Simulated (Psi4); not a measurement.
Input for Psi4:
```
memory 2 GB

molecule {
0 2
  C     0.03831317    0.37748676   -0.00198934
  C     1.23935301   -0.08688495   -0.03729312
  F    -1.07331666   -0.38169762    0.03330233
  H    -0.24782299    1.43729641    0.00433304
  H     2.24167587    0.25437132   -0.06835927
}

set basis 6-31g
set reference uks

energy('tpss')
print_variables()
```

Question: Predict the dipole moment from TPSS/6-31G run with Psi4.

Answer: 1.97 D

Question: What is the computed total energy (TPSS/6-31G)?

Answer: -177.1116 Eh

Question: Give the nuclear repulsion energy at the level TPSS/6-31G.

Answer: 61.0652 Eh

Question: Estimate the number of basis functions that TPSS/6-31G returns for this input.

Answer: 31

Question: What is the computed <S^2> (TPSS/6-31G)?

Answer: 0.762

These values belong to the state on which the SCF converged, which isn't shown to be the lowest.
